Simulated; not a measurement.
**A rate constant, worked out**

An elementary step of CH₅BOS, singlet (CH₅BOS ([CH3][O][BH][SH]) → CH₄O ([CH3][OH]) + BHS ([BH][S]) (still joined by a long B–O bond); B–O, S–H broken or loosened, O–H formed or tightened). The start structure is the reactant molecule, and the electronic barrier above it is 1.883 eV by CCSD(T) at an estimated basis limit (MP2 extrapolated from triple and quadruple zeta, plus CCSD(T) − MP2 in triple zeta). Program: an electronic-structure code. Basis: def2-TZVPP and def2-QZVPP. Cores are frozen in the correlated methods. Extrapolation: Hartree–Fock as exp(−7.88 √X), correlation as X^−2.97. Harmonic wavenumbers at PBE0-D4/def2-TZVP, in cm⁻¹:

Start: 110, 159, 235, 381, 422, 707, 860, 884, 1012, 1128, 1186, 1204, 1384, 1488, 1491, 1504, 2601, 2705, 3042, 3124, 3128.

Saddle: 1250i, 109, 142, 284, 507, 806, 836, 876, 964, 1073, 1134, 1180, 1220, 1461, 1487, 1496, 1839, 2690, 3063, 3151, 3177.

Problem. Work out the transition-state-theory rate constant at 700 K from these numbers alone (harmonic vibrations; rotation, path degeneracy and anharmonicity left out), and the Wigner tunnelling factor. Use 1 cm⁻¹ = 1.2398 × 10⁻⁴ eV and k_B = 8.617 × 10⁻⁵ eV/K.

Solution. Zero-point energies, half the sums: start 28755/2 cm⁻¹ = 1.7826 eV; saddle, real modes only, 27495/2 cm⁻¹ = 1.7045 eV.
Barrier with zero-point energy: 1.883 + 1.7045 − 1.7826 = 1.8049 eV.
k_BT = 0.06032 eV, so the barrier is 29.92 k_BT.
Vibrational partition functions from the zero-point level, ln q = −Σ ln(1 − exp(−hν/k_BT)): start 6.253, saddle 5.544.
k = (k_BT/h) exp(ln q‡ − ln q) exp(−E0/k_BT), with log₁₀(k_BT/h in s⁻¹) = 13.16: log₁₀ k = 13.16 + (-0.709 − 29.92)/2.3026 = -0.14, so k ≈ 7 × 10^(-1) s⁻¹.
Wigner factor: 1 + (hν‡/k_BT)²/24 = 1 + (2.57)²/24 = 1.28. A change of 1 kcal/mol (0.043 eV) in the barrier would change k by a factor of 2.1 at this temperature.

T1 diagnostic: at most 0.017.

Labels in which every atom is bracketed show which atoms are joined, not bond orders.

For scale, one of the runs: CCSD(T)/def2-TZVPP, 205 basis functions, launched by `dft run in.yaml --threads 4 --pin off --events-out ev --progress --plain --max-ram 9574MiB`. Hardware: 4 CPU threads of an Arm Neoverse V1, shared host. Wall time 53 s; peak host memory 2.7 GiB.
